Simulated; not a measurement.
Reactions of C₂H₆AlNSe (`[NH2][AlH][CH2]C=[Se]`).

Isolated molecules relaxed with PBE0-D4/def2-TZVP; ΔE leaves out vibrations. CCSD(T)/CBS is the MP2 limit (def2-TZVPP, def2-QZVPP) plus CCSD(T) − MP2 in def2-TZVPP, frozen cores. This one scheme is used for every species. Functionals use def2-TZVPP. B3LYP here is the variant with VWN-RPA as its local correlation; programs differ in this. For Br, Se outer-core shells are correlated without core-valence functions, which leaves a few kJ/mol of doubt a bond. Scalar relativity is left out up to krypton. Each species was taken in one conformer, which may not be the lowest. Close contacts that the SMILES don't draw, and that count in the energies: Br···Al 2.84 Å in `[NH2][AlH][CH2]Br`.

| reaction | B3LYP-D4 (kJ/mol) | MP2/CBS(def2) (kJ/mol) | ωB97M-V (kJ/mol) |
| --- | --- | --- | --- |
| `[NH2][AlH][CH2]C=[Se]` + CH₃OH → `C[O][AlH][NH2]` + `CC=[Se]` | -109 | -110 | -108 |
| `[NH2][AlH][CH2]C=[Se]` + `CC[SiH3]` → `C[CH]([SiH3])[AlH][NH2]` + `CC=[Se]` | 27 | 22 | 22 |
| `[NH2][AlH][CH2]C=[Se]` + `BO` → `B[O][AlH][NH2]` + `CC=[Se]` | -113 | -114 | -111 |
| `[NH2][AlH][CH2]C=[Se]` + `C[SiH2]C` → `C[SiH](C)[AlH][NH2]` + `CC=[Se]` | 33 | 38 | 37 |
| `[NH2][AlH][CH2]C=[Se]` + NH₃ → `[NH2][AlH][NH2]` + `CC=[Se]` | -60 | -64 | -62 |
| `[NH2][AlH][CH2]C=[Se]` + H–F → `FCC=[Se]` + `[NH2][AlH2]` | 115 | 139 | 114 |
| `[NH2][AlH][CH2]C=[Se]` + HBr → `[NH2][AlH][CH2]Br` + `C=[Se]` | 65 | 63 | 60 |

(1) Give the CCSD(T)/CBS values in the same order. (Estimate.)

Largest T1 diagnostic: 0.017, for `[NH2][AlH][CH2]C=[Se]`.

Results:

(1) Computed: -111, 19, -116, 27, -66, 124, 56 kJ/mol.

Wall times of runs on species here (2 to 15 atoms): PBE0-D4/def2-TZVPP single point (18 runs), 0.15 to 8 s each; PBE0-D4/def2-TZVP vibrational analysis (15 runs), 1.2 s to 6.6 min each. They ran on 2 to 4 threads of various AMD EPYC, Arm Neoverse and Intel Xeon processors (where recorded). Some hosts were shared with other jobs. The program was a development build.
